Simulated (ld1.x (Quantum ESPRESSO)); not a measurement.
## How hard is this Am TM potential?

| Quantity | Value |
| --- | --- |
| Element | Am (Z = 95) |
| Generator | ld1.x (Quantum ESPRESSO) 7.5 |
| Type | norm-conserving Troullier–Martins (Kleinman–Bylander form) |
| Functional | PBE |
| Relativity | scalar-relativistic |
| Frozen core | [Rn] 5f6 |
| Valence charge | 3 |
| Reference configuration | 6d1 7s2 7p0 |
| Partial waves | 7p (bound, empty): rc 4.46 bohr; 6d (bound): rc 3.70 bohr; 7s (bound): rc 3.94 bohr |
| Local potential | the s channel |
| Core correction | none |

The pseudo-atom Hamiltonian at the reference potential is diagonalised in spherical Bessel functions j_l(qr) that vanish at 20 bohr, with q² up to the cutoff. All-electron valence levels (Ry): 7p -0.0822, 6d -0.1543, 7s -0.3270.

Problem. How do the lowest levels (Ry) of each channel move with the cutoff, and are there ghosts?

Solution.

| cutoff (Ry) | p #1 | p #2 | d #1 | s #1 | f #1 | f #2 | Σ f·Δε (mRy) |
| --- | --- | --- | --- | --- | --- | --- | --- |
| 8 | -0.0822 | 0.0497 | -0.1440 | -0.3267 | 0.0955 | 0.2064 | 11.0 |
| 10 | -0.0822 | 0.0497 | -0.1522 | -0.3269 | 0.0955 | 0.2064 | 2.3 |
| 12 | -0.0822 | 0.0497 | -0.1541 | -0.3269 | 0.0955 | 0.2064 | 0.5 |
| 15 | -0.0822 | 0.0497 | -0.1543 | -0.3270 | 0.0955 | 0.2064 | 0.1 |
| 18 | -0.0822 | 0.0497 | -0.1543 | -0.3270 | 0.0955 | 0.2064 | 0.0 |
| 400 | -0.0822 | 0.0497 | -0.1543 | -0.3270 | 0.0955 | 0.2064 | 0.0 |

Result: no extra level below or beside the all-electron valence levels (p, d, s, f tested); 10 mRy is reached at 10 Ry and 1 mRy at 12 Ry.

Cost: the run behind this needed 2.5 s of wall time on one thread (processor not recorded).
